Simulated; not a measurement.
All-electron atom: Bk2+ in [Rn] 5f9.

Calculated with a radial shooting solver on a logarithmic mesh with Libxc functionals: scalar-relativistic Kohn-Sham, BLYP, spin-unpolarised, spherical densities, point nucleus.

Energy parts (hartree):
part                       energy
total                 -32078.1133
kinetic                38749.7744
electron-nucleus      -82100.6201
Hartree                11793.9213
exchange-correlation    -521.1889

Orbitals (lengths in bohr, moments of r in powers of bohr; r(max) is where P^2 peaks):
| orbital | occ. | eigenvalue (hartree) | <1/r> | r(max) | <r^4> | <r^2> |
|---|---|---|---|---|---|---|
| 1s | 2 | -4865.494 | 136.2 | 0.007334 | 1.460e-07 | 0.0002237 |
| 2s | 2 | -929.0079 | 32.08 | 0.04435 | 0.00001947 | 0.003321 |
| 2p | 6 | -755.3946 | 25.86 | 0.03857 | 0.00001886 | 0.003069 |
| 3s | 2 | -238.8389 | 11.75 | 0.1260 | 0.0006856 | 0.02130 |
| 3p | 6 | -191.2994 | 10.02 | 0.1303 | 0.0008568 | 0.02340 |
| 3d | 10 | -153.6810 | 9.237 | 0.1068 | 0.0006665 | 0.01958 |
| 4s | 2 | -63.05407 | 5.141 | 0.2799 | 0.01348 | 0.09720 |
| 4p | 6 | -47.57868 | 4.448 | 0.3021 | 0.01933 | 0.1154 |
| 4d | 10 | -33.26585 | 4.015 | 0.3047 | 0.02389 | 0.1250 |
| 4f | 14 | -18.51549 | 3.677 | 0.2619 | 0.02528 | 0.1203 |
| 5s | 2 | -14.68716 | 2.360 | 0.5735 | 0.2268 | 0.4030 |
| 5p | 6 | -9.78234 | 2.014 | 0.6407 | 0.3824 | 0.5183 |
| 5d | 10 | -4.96932 | 1.685 | 0.7174 | 0.7553 | 0.7078 |
| 5f | 9 | -0.64133 | 1.100 | 0.8975 | 8.130 | 1.874 |
| 6s | 2 | -2.51682 | 0.9977 | 1.210 | 5.601 | 1.969 |
| 6p | 6 | -1.38457 | 0.7700 | 1.470 | 15.15 | 3.164 |

The highest occupied level is 5f at -17.452 eV. Summed over all electrons, <r^2> = 55.01 bohr^2, which gives a Langevin (diamagnetic) susceptibility term of -43.6 x 10^-6 cm^3/mol. The density falls to 0.001 e/bohr^3 at r = 3.63 bohr.

Cost: the calculation behind this took 0.18 s on one thread (processor not recorded).
